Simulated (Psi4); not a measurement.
C$_{2}$H$_{5}$S, charge -1, singlet, at a GFN2-xTB geometry of the parent state (a state made from the parent by changing its charge) (a gas-phase anion, which may not be bound at this level); Psi4 with PBE/def2-TZVP.

Here is a job for Psi4.
```
memory 2 GB

molecule {
-1 1
  C     1.59120474   -0.30906457   -0.07423518
  C     0.14127741   -0.74696820   -0.19413812
  S    -1.00497093    0.59920090    0.15218980
  H     1.79862002    0.04821331    0.93193225
  H     2.24903285   -1.14856825   -0.29044018
  H     1.80540898    0.49349823   -0.77641106
  H    -0.08762157   -1.54584703    0.51354516
  H    -0.08079833   -1.09831398   -1.20342314
}

set basis def2-tzvp

energy('pbe')
print_variables()
```

Output, abridged:

```
   => Loading Basis Set <=

    Name: DEF2-TZVP
    Role: ORBITAL
    Keyword: BASIS

         ---------------------------------------------------------
                                   SCF
               by Justin Turney, Rob Parrish, Andy Simmonett
                          and Daniel G. A. Smith
                              RKS Reference
         ---------------------------------------------------------

  ==> Geometry <==

    Molecular point group: c1
    Full point group: C1

    Geometry (in Angstrom), charge = -1, multiplicity = 1:

       Center              X                  Y                   Z               Mass
    ------------   -----------------  -----------------  -----------------  -----------------
         C            1.683189362213    -0.361658909021    -0.087578509317    12.000000000000
         C            0.233262032213    -0.799562539021    -0.207481449317    12.000000000000
         S           -0.912986307787     0.546606560979     0.138846470683    31.972071174400
         H            1.890604642213    -0.004381029021     0.918588920683     1.007825032230
         H            2.341017472213    -1.201162589021    -0.303783509317     1.007825032230
         H            1.897393602213     0.440903890979    -0.789754389317     1.007825032230
         H            0.004363052213    -1.598441369021     0.500201830683     1.007825032230
         H            0.011186292213    -1.150908319021    -1.216766469317     1.007825032230

  Running in c1 symmetry.

  Rotational constants: A =      1.06740  B =      0.18666  C =      0.16893 [cm^-1]
  Rotational constants: A =  31999.79607  B =   5595.83365  C =   5064.29647 [MHz]
  Nuclear repulsion =   98.624632090964653

  Charge       = -1
  Multiplicity = 1
  Electrons    = 34
  Nalpha       = 17
  Nbeta        = 17

  ==> Algorithm <==

  SCF Algorithm Type is DF.
  DIIS enabled.
  MOM disabled.
  Fractional occupation disabled.
  Guess Type is SAD.
  Energy threshold   = 1.00e-06
  Density threshold  = 1.00e-06
  Integral threshold = 1.00e-12

  ==> Primary Basis <==

  Basis Set: DEF2-TZVP
    Blend: DEF2-TZVP
    Number of shells: 55
    Number of basis functions: 129
    Number of Cartesian functions: 144
    Spherical Harmonics?: true
    Max angular momentum: 3

  ==> DFT Potential <==

   => LibXC <=

    Version 7.1.2
    S. Lehtola, C. Steigemann, M. J. T. Oliveira, and M. A. L. Marques,  SoftwareX 7, 1–5 (2018) (10.1016/j.softx.2017.11.002)

[...]
   @DF-RKS iter   5:  -477.18109403635867   -1.76940e-02   2.91255e-04 ADIIS/DIIS
   @DF-RKS iter   6:  -477.18185524181433   -7.61205e-04   7.34421e-05 DIIS
   @DF-RKS iter   7:  -477.18190202868988   -4.67869e-05   2.12136e-05 DIIS
   @DF-RKS iter   8:  -477.18190522310044   -3.19441e-06   7.20090e-06 DIIS
   @DF-RKS iter   9:  -477.18190573380457   -5.10704e-07   1.50358e-06 DIIS
   @DF-RKS iter  10:  -477.18190575816482   -2.43602e-08   2.72152e-07 DIIS
  Energy and wave function converged.

  ==> Post-Iterations <==

   Electrons on quadrature grid:
      Ntotal   =   33.9999645707 ; deviation = -3.543e-05

    Orbital Energies [Eh]
    ---------------------

    Doubly Occupied:

[...]
    Virtual:

[...]
     129A     22.253149

    Final Occupation by Irrep:
              A
    DOCC [    17 ]
    NA   [    17 ]
    NB   [    17 ]

  @DF-RKS Final Energy:  -477.18190575816482

   => Energetics <=

    Nuclear Repulsion Energy =             98.6246320909646528
    One-Electron Energy =                -859.4549846070967760
    Two-Electron Energy =                 322.0031242811860466
    DFT Exchange-Correlation Energy =     -38.3546775232186903
    Empirical Dispersion Energy =           0.0000000000000000
    VV10 Nonlocal Energy =                  0.0000000000000000
    Total Energy =                       -477.1819057581648167

Computation Completed

Properties will be evaluated at   0.000000,   0.000000,   0.000000 [a0]

Properties computed using the SCF density matrix

 Multipole Moments:

 ------------------------------------------------------------------------------------
     Multipole            Electronic (a.u.)      Nuclear  (a.u.)        Total (a.u.)
 ------------------------------------------------------------------------------------

 L = 1.  Multiply by 2.5417464519 to convert [e a0] to [Debye]
 Dipole X            :         -4.5921761            5.7362495            1.1440734
 Dipole Y            :          2.4471244           -3.2798335           -0.8327091
 Dipole Z            :          0.6196012           -0.8321028           -0.2125016
 Magnitude           :                                                    1.4308967

 ------------------------------------------------------------------------------------

  Variable Map:
  ----------------------------------------------------------------------------
[...]
  Array Variable Map:
  ----------------------------------------------------------------------------
[...]
[...]
```
